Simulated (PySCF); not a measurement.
What does the GFN2-xTB structure of InChI=1S/C5H4F2/c1-2-5(3-6)4-7/h1,3H,4H2/b5-3+ look like in three dimensions?

```
atom  x, y, z in Å
C1    -1.0096    2.2495    0.2008
C2    -0.4487    1.1924    0.1098
C3     0.2174   -0.0512    0.0007
C4     1.5441   -0.1652    0.0220
F5     2.3524    0.8933    0.1488
C6    -0.6737   -1.2542   -0.1476
F7     0.0496   -2.4117   -0.2495
H8    -1.4922    3.1775    0.2804
H9     2.0821   -1.0975   -0.0589
H10   -1.3327   -1.3585    0.7232
H11   -1.2832   -1.1718   -1.0559
```

Any rigid rotation of these coordinates is as good. Atoms count from 1 in this order. The C–F distances run from 1.338 Å (C4–F5, drawn single) to 1.369 Å (C6–F7, drawn single), a spread of 0.031 Å. The 4 C–C bonds span 1.200 Å (C1≡C2, drawn triple) to 1.504 Å (C3–C6, drawn single), a spread of 0.304 Å. Of the pairs four or more bonds apart, F7···H9 is among the closest relative to their van der Waals radii: 2.43 Å, 91 % of the sum of Bondi's values. The 7 heavy atoms lie in one plane (0.001 Å rms).

Bonds between heavy atoms (Å): C1≡C2 1.200, C2–C3 1.415, C3=C4 1.332, C4–F5 1.338, C3–C6 1.504, C6–F7 1.369.

Computed geometry: GFN2-xTB, gas phase.

Point group: Cs (tolerance 0.08 Å). GFN2-xTB frequencies: not computed here. One conformer, not necessarily the lowest (C2–C3–C6–F7 180°).

The TDDFT PBE0/def2-SVPD run behind this (11 atoms in its input) took 40 s of wall time on one thread of Arm Neoverse N1, with a peak memory of 0.71 GiB. The host was shared, so the time is rough.
